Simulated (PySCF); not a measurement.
## Finite-field polarisability of P⁺ (phosphorus, charge +1)

[Ne] 3s2 3p2, high-spin 3P determinant. Calculation: PySCF 2.14, in dyall-av3z (19s12p3d2f, 84 functions); no relativity, point nucleus. Frozen: [Ne]. Energy changes in a uniform field (μhartree):

| axis | F (au) | HF | MP2 | CCSD | CCSD(T) |
| --- | --- | --- | --- | --- | --- |
| x | 0.0038 | -101.220 | -97.442 | -97.150 | -97.127 |
| x | 0.0076 | -404.929 | -389.832 | -388.658 | -388.564 |
| y | 0.0037 | -100.026 | -97.336 | -96.341 | -96.294 |
| y | 0.0074 | -400.248 | -389.495 | -385.513 | -385.326 |

By symmetry the remaining axis equals y.

(1) Derive α along x at CCSD(T) from the two fields.

(2) And the mean polarisability at each level?

Answers

(1) With ΔE = −αF²/2 − γF⁴/24, α = −(16 ΔE(F) − ΔE(2F))/(6F²) = 13.45 bohr³.

(2) The components xx, yy, zz at CCSD(T) are 13.45, 14.07, 14.07, the third axis being equal by symmetry to one of the two computed. Means: HF 14.41, MP2 13.98, CCSD 13.87, CCSD(T) 13.86 bohr³.
